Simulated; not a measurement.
Reactions of `[NH2][Al]([F])[Cl]`.

Gas-phase electronic energies from the program, PBE0-D4/def2-TZVP geometries. CBS: MP2 limit from def2 TZ/QZ plus the TZ coupled-cluster correction, frozen cores. This one scheme is used for every species. For Br, Ge, Se, Ti outer-core shells are correlated without core-valence functions, which leaves a few kJ/mol of doubt a bond. Scalar relativity is left out up to krypton. Each species was taken in one conformer, which may not be the lowest.

Q: Order these by ΔE at CCSD(T)/CBS, lowest first. (Best estimate.)
A. `[NH2][Al]([F])[Cl]` + `CC(O)(O)S` → `[NH2][Al]([SH])[Cl]` + `CC(O)(O)F`
B. `[NH2][Al]([F])[Cl]` + `[OH][GeH2][CH2][SiH3]` → `[NH2][Al]([Cl])[CH2][SiH3]` + `[OH][GeH2][F]`
C. `[NH2][Al]([F])[Cl]` + `C[Se][Ti]([OH])([F])[F]` → `C[Se][Al]([F])[Cl]` + `[NH2][Ti]([OH])([F])[F]`
D. `[NH2][Al]([F])[Cl]` + `C=C(O)Br` → `[F][Al]([Cl])[Br]` + `C=C(N)O`
E. `[NH2][Al]([F])[Cl]` + H–F → `[F][Al]([F])[Cl]` + NH₃
F. `[NH2][Al]([F])[Cl]` + `[CH3][AlH][O][SiH3]` → `[NH2][AlH][Cl]` + `F[CH2][AlH][O][SiH3]`
G. `[NH2][Al]([F])[Cl]` + HBr → `[NH2][Al]([F])[Br]` + HCl
H. `[NH2][Al]([F])[Cl]` + `[SiH3]OBCl` → `[NH2][Al]([F])[O][SiH3]` + `ClBCl`

A: D (-87.6 kJ/mol), E (-79.6 kJ/mol), G (-0.5 kJ/mol), C (+11.5 kJ/mol), A (+45.3 kJ/mol), H (+58.3 kJ/mol), B (+91.9 kJ/mol), F (+304.9 kJ/mol).

Largest T1 diagnostic: 0.024, for `[NH2][Ti]([OH])([F])[F]`.

Wall-clock times of runs on species here (2 to 12 atoms): PBE0-D4/def2-TZVP relaxation (25 runs), 0.65 s to 2.1 min each on 2 to 4 threads, plus one NVIDIA H100 GPU for one of the runs; PBE0-D4/def2-TZVP vibrational analysis (20 runs), 1.2 s to 3.6 min each on 2 to 4 threads. They ran on various AMD EPYC and Arm Neoverse processors (where recorded). Some hosts and some GPUs were shared with other jobs. The program was a development build.
